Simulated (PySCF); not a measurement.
# SiGeH3Cl2F

The system: SiGeH3Cl2F, a small molecule; neutral, singlet. The structure, one conformer, was relaxed in the gas phase by PBE0-D3(BJ)/def2-SVP. No frequency run checks that it is a minimum.

SMILES: [F][Ge]([SiH3])([Cl])[Cl]

```tsv
atom	x (Å)	y (Å)	z (Å)
Ge1	1.054	-0.101	-0.204
Si2	-1.289	0.044	0.176
Cl3	2.138	-0.693	1.549
Cl4	1.875	1.756	-0.897
F5	1.452	-1.274	-1.417
H6	-1.807	-1.326	0.443
H7	-1.461	0.930	1.361
H8	-1.915	0.636	-1.038
```

Shieldings: GIAO PBE0/pcSseg-2. Shifts are against computed references at the same level: H TMS (σ 31.24 ppm), Si TMS (σ 341.3 ppm). Core levels by delta-SCF with SCAN, pcX-2 on the ionised atom and pcseg-1 elsewhere, spin-free X2C (2p3/2 is the spin-free 2p value less a third of a first-order spin-orbit splitting); from the vacuum level, for chosen atoms.

(1) Give the NMR and core-level values of the distinct atoms.

(2) By CAM-B3LYP/def2-SVPD (TDDFT singlets, Tamm-Dancoff triplets, ionisation by delta-SCF), where does absorption start, and what does vertical ionisation take?

Results:

(1) 
```
   atoms          bonded to  σ (ppm)  δ (ppm)  core level (eV)
     Ge1  2 Cl + 1 F + 1 Si   1233.8        -                -
     Si2         1 Ge + 3 H    431.1    -89.9     2p3/2 107.81
 Cl3 Cl4               1 Ge    788.4        -     2p3/2 206.01
      F5               1 Ge    292.7        -        1s 691.66
H6 H7 H8               1 Si    27.25     3.99                -
```

Values are those of this one static structure, with the three H of a rotating XH3 group averaged; atoms that internal rotation interchanges would show their mean in an NMR spectrum.

(2) The lowest singlet lies at 6.74 eV (f 0.288), the lowest triplet at 5.84 eV; vertical ionisation takes 11.13 eV.

Shieldings and excitations lack spin-orbit coupling, which matters at and next to atoms heavier than Zn.

Cost: 3 timed runs behind this (inputs of 8 atoms) needed 23 s to 3 min of wall time each, on one thread of Arm Neoverse N1. Among them: PBE0/pcSseg-2 NMR shielding, 66 s; TDDFT CAM-B3LYP/def2-SVPD, 3 min. The times give a sense of scale, and aren't a controlled comparison. The hosts were shared with other jobs, which can slow a run.
